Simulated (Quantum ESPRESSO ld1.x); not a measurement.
Results of a calculation; reference values are marked as such.
Question: All-electron atom: Po+ in [Hg] 6p1 7s2 (not the ground configuration). Code: ld1.x of Quantum ESPRESSO 7.5. Model: scalar-relativistic Kohn-Sham, exchange-only LDA, spin-polarised, spherical densities, point nucleus; open shells are filled with parallel spins first. Some entries of the table are withheld. Estimate them.

| orbital | occ. | eigenvalue (eV) | <r> (bohr) |
|---|---|---|---|
| 1s up | 1 | -93231.7 | 0.01554 |
| 1s down | 1 | -93231.7 | 0.01554 |
| 2s up | 1 | -16839.4 | 0.06539 |
| 2s down | 1 | -16839.3 | 0.06539 |
| 2p up | 3 | -14367.6 | 0.05969 |
| 2p down | 3 | -14367.6 | 0.05969 |
| 3s up | 1 | -4097.44 | 0.1688 |
| 3s down | 1 | -4097.42 | 0.1688 |
| 3p up | 3 | -3394.09 | 0.1712 |
| 3p down | 3 | -3394.08 | 0.1712 |
| 3d up | 5 | -2698.56 | 0.1552 |
| 3d down | 5 | -2698.54 | 0.1552 |
| 4s up | 1 | -963.262 | 0.3703 |
| 4s down | 1 | -963.241 | 0.3703 |
| 4p up | 3 | -732.892 | 0.3957 |
| 4p down | 3 | -732.869 | 0.3957 |
| 4d up | 5 | -473.231 | 0.4146 |
| 4d down | 5 | -473.206 | 0.4146 |
| 4f up | 7 | -187.980 | 0.4292 |
| 4f down | 7 | -187.952 | 0.4291 |
| 5s up | 1 | -186.765 | 0.8085 |
| 5s down | 1 | -186.707 | 0.8084 |
| 5p up | 3 | -120.928 | 0.9205 |
| 5p down | 3 | -120.853 | 0.9200 |
| 5d up | 5 | -47.9623 | 1.171 |
| 5d down | 5 | -47.7502 | 1.166 |
| 6s up | 1 | -30.7720 | 1.960 |
| 6s down | 1 | -29.8542 | 1.948 |
| 6p up | 1 | -17.7482 | 2.458 |
| 6p down | 0 | -16.6632 | 2.470 |
| 7s up | 1 | (1) | 4.670 |
| 7s down | 1 | (2) | 4.807 |
| 6d up | 0 | (3) | 4.024 |
| 6d down | 0 | (4) | 4.288 |
| 7p up | 0 | -4.3904 | 5.978 |
| 7p down | 0 | -4.3066 | 6.106 |

Answer: 
(1) 7s up eigenvalue (eV): -7.1953
(2) 7s down eigenvalue (eV): -6.9255
(3) 6d up eigenvalue (eV): -5.9309
(4) 6d down eigenvalue (eV): -5.3517

The run behind this needed 1.4 s of wall time on one thread of Intel Xeon at 2.6 GHz. The host was shared, so the time is rough.
